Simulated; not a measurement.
Results of a calculation; reference values are marked as such.
All-electron atom: Eu I in [Xe] 4f7 6s2. Level of theory: scalar-relativistic Kohn-Sham, LDA (Slater exchange, Perdew-Wang correlation), spin-polarised, spherical densities, point nucleus; open shells are filled with parallel spins first (spin-orbit coupling, left out, can overturn this in heavy ions) (a radial shooting solver on a logarithmic mesh with Libxc functionals).

Radial electron density D(r) = 4 pi r^2 rho(r):

r (bohr)  D(r) (e/bohr)    spin D(r)
0.003227          23.33    0.0000616
0.003757          28.57    0.0000747
0.004409          34.96    0.0000901
0.005132          41.79     0.000106
0.005975          49.22     0.000122
0.007011          57.41     0.000138
0.008162          65.11     0.000151
0.009579          72.55     0.000159
0.01115           78.34     0.000159
0.01298           82.25     0.000150
0.01523           83.86     0.000129
0.01774           82.94    0.0000969
0.02081           79.96    0.0000509
0.02423           76.48  -0.00000785
0.02821           74.17   -0.0000948
0.0331            75.03    -0.000257
0.03853           80.23    -0.000557
0.04522           89.93     -0.00116
0.05264           100.7     -0.00215
0.06178           109.3     -0.00359
0.07192           110.9     -0.00465
0.08372           105.0     -0.00317
0.09825           93.81      0.00726
0.1144            84.98       0.0378
0.1342            83.71        0.116
0.1563            90.15        0.271
0.1819            97.04        0.558
0.2135            94.75         1.07
0.2485            79.90         1.82
0.2916            58.09         2.92
0.3395            43.25         4.20
0.3984            40.38         5.62
0.4638            45.11         6.77
0.54              47.55         7.43
0.6337            42.13         7.46
0.7377            31.84         6.89
0.8657            21.56         5.87
1.008             15.39         4.70
1.173             12.14         3.51
1.377             9.817         2.35
1.603             7.478         1.45
1.881             4.935        0.785
2.19              2.965        0.408
2.549             1.713        0.208
2.992             1.059        0.106
3.483            0.7869       0.0528
4.087            0.6117       0.0179
4.758            0.4470     -0.00154
5.583            0.2737     -0.00943
6.5              0.1416     -0.00880
7.567           0.05909     -0.00529
8.88            0.01816     -0.00216
10.34          0.004503    -0.000670
12.13         0.0007551    -0.000139

D(r) has 4 maxima, at r = 0.0155, 0.0691, 0.192, 0.527 bohr, and minima at 0.0296, 0.127, 0.380 bohr, inside which lie 1.94, 11.19, 29.25 electrons.

Time and hardware: the calculation behind this took 0.34 s of wall time on one thread (processor not recorded).
